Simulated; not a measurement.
Reaction (substitution at a C–N bond): `[CH3][AlH][CH2]N[SiH3]` + H₂Te → `[CH3][AlH][CH2][TeH]` + `N[SiH3]`

Calculated with an electronic-structure code (gas phase, PBE0-D4/def2-TZVP geometries, no zero-point term in ΔE). CCSD(T)/CBS adds triple-zeta CCSD(T) − MP2 to the extrapolated MP2 energy (def2 sets, frozen cores). This one scheme is used for every species. DFT in def2-TZVPP. Elements past krypton have def2 core potentials. For Te outer-core shells are correlated without core-valence functions, which leaves a few kJ/mol of doubt a bond. Each species was taken in one conformer, which may not be the lowest. Close contacts that the SMILES don't draw, and that count in the energies: Te···Al 2.86 Å in `[CH3][AlH][CH2][TeH]`.

| level | ΔE (kcal/mol) |
| --- | --- |
| ωB97M-V | -16.8 |
| CCSD(T)/def2-TZVPP | -18.5 |

**Question.** What does CCSD(T)/CBS give? (An estimate is asked.)

**Answer.** The calculation gave: -20.5 kcal/mol. The listed levels differ from it by 3.7, 2.0 kcal/mol.

Largest T1 diagnostic among the species: 0.011.

In def2-TZVPP, CCSD(T) changes the Hartree–Fock value by −1.4 kcal/mol (the triples alone add −0.7 kcal/mol) and MP2 changes it by −3.7 kcal/mol.

CCSD(T)/CBS has its own doubt, a few kJ/mol and more with outer-core shells, so smaller differences from it don't rank the levels.

Wall-clock times of runs on species here (3 to 15 atoms): PBE0-D4/def2-TZVPP single point (4 runs), 0.25 to 4.8 s each; CCSD(T)/def2-TZVPP single point (4 runs), 0.75 s to 9.2 min each. They ran on 2 to 4 threads of various Arm Neoverse and Intel Xeon processors (where recorded). Some hosts were shared with other jobs. The program was a development build.
